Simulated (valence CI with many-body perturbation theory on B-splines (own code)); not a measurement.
**Mt XCVII: electric-dipole lines**

Computed by valence CI with perturbative core correlation (CI+MBPT): three valence electrons over a frozen Dirac-Fock core [Ne], radial functions for each j: 11 s, 11 p, 10 d, 8 f, 5 g, 2 h, with the one-electron correlation potential Σ1, the two-electron term Σ2, the three-electron term Σ3, Breit, model QED; selected CI, second order for the rest, scaled by the run's own slope (own B-spline code, finite nucleus).

The last digits are not significant, and no measured levels were compared; by estimate large intervals hold to a few tenths of a per cent, small ones and those within an open d or f shell to about a per cent.

Lines 101 to 150 of 568 in falling wavelength, among levels below 10476 eV, chosen from the strongest by gf and those to the six lowest levels. Wavelengths and rates use the calculated energies. Electric multipoles are in the length gauge, E1 and E2 with the static RPA response of the core. Weak lines are less certain than strong ones. Lines between different terms over intervals too small for the method are left out, as are lines whose strength nearly cancels. The highest levels of a list are the least certain.

Levels are named by their leading jj configuration (3d3/2^4 stands for four electrons in 3d with j = 3/2), which in mixed levels can hold well under half, so a name can repeat and another be missing. Letters in brackets count levels of one name in rising energy.

```csv
λ vac (Å),Upper,Lower,A (s⁻¹),S (a.u.) with core polarisation,S without
14.59,(3p3/2 3d5/2^2) J=3/2 [b],(3p3/2^2 3d5/2) J=5/2 [b],2.08e+12,1.28e-02,1.29e-02
14.58,(3s 3d5/2^2) J=1/2,(3s 3p3/2 3d5/2) J=3/2 [b],3.20e+12,9.79e-03,9.86e-03
14.58,(3s 3p3/2 3d5/2) J=5/2 [b],(3s 3p3/2^2) J=3/2,4.09e+12,3.76e-02,3.79e-02
14.57,(3p1/2 3d3/2 3d5/2) J=3/2 [a],(3p1/2 3p3/2 3d3/2) J=3/2 [a],1.40e+12,8.58e-03,8.65e-03
14.57,(3s 3d3/2 3d5/2) J=5/2 [a],(3s 3p3/2 3d3/2) J=3/2 [a],2.19e+12,2.01e-02,2.02e-02
14.57,(3p1/2 3p3/2 3d5/2) J=3/2 [b],(3p1/2 3p3/2^2) J=1/2,1.69e+12,1.03e-02,1.04e-02
14.57,(3p1/2 3d3/2 3d5/2) J=7/2 [a],(3p1/2 3p3/2 3d3/2) J=5/2 [a],1.56e+12,1.91e-02,1.92e-02
14.56,(3s 3p1/2 3d5/2) J=5/2 [b],(3s 3p1/2 3p3/2) J=3/2 [b],1.43e+12,1.31e-02,1.32e-02
14.55,(3p3/2^2 3d5/2) J=5/2 [b],(3p3/2^3) J=3/2,4.85e+12,4.43e-02,4.46e-02
14.55,(3p3/2 3d3/2 3d5/2) J=9/2 [b],(3p3/2^2 3d3/2) J=7/2,4.18e+12,6.35e-02,6.40e-02
14.54,(3p3/2 3d3/2 3d5/2) J=3/2 [b],(3p3/2^2 3d3/2) J=1/2,2.38e+12,1.44e-02,1.46e-02
14.53,(3d3/2 3d5/2^2) J=3/2,(3p3/2 3d3/2 3d5/2) J=3/2 [a],1.97e+12,1.19e-02,1.20e-02
14.51,(3p1/2 3p3/2 3d5/2) J=5/2 [a],(3s 3p3/2 3d3/2) J=5/2 [a],1.27e+12,1.15e-02,1.16e-02
14.51,(3d3/2 3d5/2^2) J=7/2 [a],(3p3/2 3d3/2 3d5/2) J=7/2 [a],1.43e+12,1.72e-02,1.73e-02
14.50,(3s^2 3d5/2) J=5/2,(3s^2 3p3/2) J=3/2,2.64e+12,2.39e-02,2.41e-02
14.49,(3s 3p1/2 3d5/2) J=3/2,(3s 3p1/2 3p3/2) J=3/2 [b],4.39e+11,2.64e-03,2.66e-03
14.49,(3d3/2 3d5/2^2) J=11/2,(3p3/2 3d3/2 3d5/2) J=11/2,1.16e+12,2.09e-02,2.10e-02
14.49,(3p3/2 3d5/2^2) J=3/2 [b],(3p3/2^2 3d5/2) J=3/2,4.62e+12,2.77e-02,2.79e-02
14.48,(3p1/2 3d3/2 3d5/2) J=5/2 [a],(3p1/2 3p3/2 3d3/2) J=5/2 [a],8.81e+11,7.92e-03,7.99e-03
14.48,(3s 3p1/2 3d5/2) J=7/2,(3s 3p1/2 3p3/2) J=5/2,2.24e+12,2.69e-02,2.71e-02
14.46,(3s 3p3/2 3d5/2) J=7/2 [a],(3s 3p3/2^2) J=5/2,3.07e+12,3.66e-02,3.69e-02
14.43,(3p3/2 3d3/2 3d5/2) J=5/2 [c],(3p3/2^2 3d3/2) J=3/2 [a],1.67e+12,1.48e-02,1.50e-02
14.43,(3s 3p3/2 3d5/2) J=3/2 [b],(3s 3p3/2^2) J=1/2,2.06e+12,1.22e-02,1.23e-02
14.43,(3p1/2^2 3d5/2) J=5/2,(3p1/2^2 3p3/2) J=3/2,1.52e+12,1.35e-02,1.36e-02
14.42,(3p1/2 3p3/2 3d5/2) J=5/2 [b],(3p1/2 3p3/2^2) J=3/2,3.02e+12,2.68e-02,2.71e-02
14.40,(3s 3p1/2 3d5/2) J=5/2 [a],(3s 3p1/2 3p3/2) J=3/2 [a],2.45e+12,2.17e-02,2.19e-02
14.39,(3p1/2 3d3/2 3d5/2) J=5/2 [b],(3s 3d3/2^2) J=3/2,8.40e+11,7.42e-03,7.48e-03
14.37,(3p1/2 3d3/2 3d5/2) J=7/2 [b],(3p1/2 3p3/2 3d3/2) J=5/2 [b],1.76e+12,2.05e-02,2.07e-02
14.35,(3d3/2 3d5/2^2) J=7/2 [b],(3p3/2 3d3/2 3d5/2) J=7/2 [b],2.07e+12,2.42e-02,2.44e-02
14.33,(3p1/2 3p3/2 3d5/2) J=7/2 [b],(3s 3p3/2 3d3/2) J=5/2 [a],2.66e+12,3.09e-02,3.12e-02
14.31,(3p1/2 3d3/2 3d5/2) J=3/2 [b],(3p1/2 3p3/2 3d3/2) J=1/2 [b],1.35e+12,7.78e-03,7.84e-03
14.31,(3s 3d3/2 3d5/2) J=3/2 [a],(3s 3p3/2 3d3/2) J=1/2 [a],1.76e+12,1.01e-02,1.02e-02
14.31,(3p3/2 3d3/2 3d5/2) J=3/2 [b],(3p3/2^2 3d3/2) J=3/2 [a],1.41e+12,8.16e-03,8.22e-03
14.31,(3p1/2 3d5/2^2) J=1/2,(3p1/2 3p3/2 3d5/2) J=3/2 [b],3.06e+12,8.84e-03,8.91e-03
14.30,(3p1/2 3d5/2^2) J=7/2,(3p1/2 3p3/2 3d5/2) J=7/2 [a],1.01e+12,1.17e-02,1.18e-02
14.26,(3p1/2 3d5/2^2) J=3/2,(3p1/2 3p3/2 3d5/2) J=3/2 [a],2.44e+12,1.40e-02,1.41e-02
14.24,(3d3/2 3d5/2^2) J=9/2,(3p3/2 3d3/2 3d5/2) J=9/2 [a],1.18e+12,1.68e-02,1.69e-02
14.22,(3p1/2 3d5/2^2) J=9/2,(3p1/2 3p3/2 3d5/2) J=9/2,1.02e+12,1.44e-02,1.45e-02
14.21,(3p1/2 3d5/2^2) J=5/2,(3p1/2 3p3/2 3d5/2) J=5/2 [a],2.39e+12,2.03e-02,2.05e-02
14.19,(3s 3p1/2 3d5/2) J=5/2 [b],(3s 3p1/2 3p3/2) J=5/2,4.59e+11,3.88e-03,3.91e-03
14.18,(3s 3d5/2^2) J=5/2,(3s 3p3/2 3d5/2) J=5/2 [a],3.18e+12,2.69e-02,2.71e-02
14.15,(3s 3d5/2^2) J=3/2,(3s 3p3/2 3d5/2) J=3/2 [a],1.86e+12,1.04e-02,1.05e-02
14.12,(3s 3p1/2 3d5/2) J=3/2,(3s 3p1/2 3p3/2) J=5/2,5.31e+10,2.95e-04,2.98e-04
14.11,(3s 3d3/2 3d5/2) J=9/2,(3s 3p3/2 3d3/2) J=7/2,2.32e+12,3.21e-02,3.24e-02
14.03,(3s 3d5/2^2) J=9/2,(3s 3p3/2 3d5/2) J=9/2,1.41e+12,1.92e-02,1.94e-02
13.90,(3s 3p3/2 3d5/2) J=7/2 [b],(3s 3p3/2^2) J=5/2,1.17e+12,1.24e-02,1.25e-02
13.89,(3p3/2 3d5/2^2) J=7/2 [b],(3p3/2^2 3d5/2) J=7/2,1.74e+12,1.84e-02,1.86e-02
13.70,(3s 3p1/2 3d5/2) J=5/2 [b],(3s 3p1/2 3p3/2) J=3/2 [a],4.08e+09,3.10e-05,3.13e-05
13.64,(3s 3p1/2 3d5/2) J=3/2,(3s 3p1/2 3p3/2) J=3/2 [a],1.88e+11,9.40e-04,9.48e-04
10.68,(3p1/2^2 4p3/2) J=3/2,(3p1/2^2 4s) J=1/2,1.42e+13,3.42e-02,3.43e-02
```

Run time: the calculation behind this took 83 s of wall time on one thread of Arm Neoverse V1. The host was shared, so the time is rough.
